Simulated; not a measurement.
`BCCCl` + `[SiH3][TeH]` → `[SiH3][Te]CCl` + `BC`  (substitution at a C–C bond)

Isolated molecules relaxed with PBE0-D4/def2-TZVP; ΔE leaves out vibrations. CCSD(T)/CBS is the MP2 limit (def2-TZVPP, def2-QZVPP) plus CCSD(T) − MP2 in def2-TZVPP, frozen cores. This one scheme is used for every species. DFT in def2-TZVPP. B3LYP here is the variant with VWN-RPA as its local correlation; programs differ in this. Elements past krypton have def2 core potentials. For Te outer-core shells are correlated without core-valence functions, which leaves a few kJ/mol of doubt a bond. Each species was taken in one conformer, which may not be the lowest.

Problem. Is it downhill or uphill in electronic energy at CCSD(T)/CBS, and by how much? (An estimate is asked.)

Solution. Computed: Uphill: ΔE = +1.6 kcal/mol.

Problem. What do these levels give: BHLYP-D4, PBE-QIDH, PBE, PBE0, B3LYP, RPA@PBE/def2-TZVPP, CCSD/def2-SVP, CCSD(T)/def2-SVP, MP2/def2-TZVPP, CCSD/def2-TZVPP, SCS-MP2/def2-QZVPP, HF/CBS(def2)? (Estimate.)

Solution. The calculation gave: BHLYP-D4 3.1, PBE-QIDH 3.2, PBE 1.8, PBE0 3.1, B3LYP 2.6, RPA@PBE/def2-TZVPP 3.0, CCSD/def2-SVP 8.0, CCSD(T)/def2-SVP 7.6, MP2/def2-TZVPP 1.5, CCSD/def2-TZVPP 3.8, SCS-MP2/def2-QZVPP 1.3, HF/CBS(def2) 5.8 kcal/mol.

Largest T1 diagnostic among the species: 0.011.

From r2SCAN to r2SCAN0 (25 % exact exchange), in def2-TZVPP and without D4, ΔE moves by +1.0 kcal/mol. At CCSD(T), def2-SVP lies +5.9 kcal/mol from the extrapolated value and def2-TZVPP +1.4 kcal/mol.

Wall times of runs on species here (6 to 10 atoms): CCSD(T)/def2-SVP single point (4 runs), 0.81 to 5.5 s each; BHLYP-D4/def2-TZVPP single point (4 runs), 1.4 to 3.6 s each; MP2/def2-QZVPP single point (3 runs), 9 to 20 s each; PBE0-D4/def2-TZVP vibrational analysis (4 runs), 38 s to 2.4 min each. They ran on 2 to 4 threads of Arm Neoverse V1 or Arm Neoverse V2 (where recorded). Some hosts were shared with other jobs. The program was a development build.
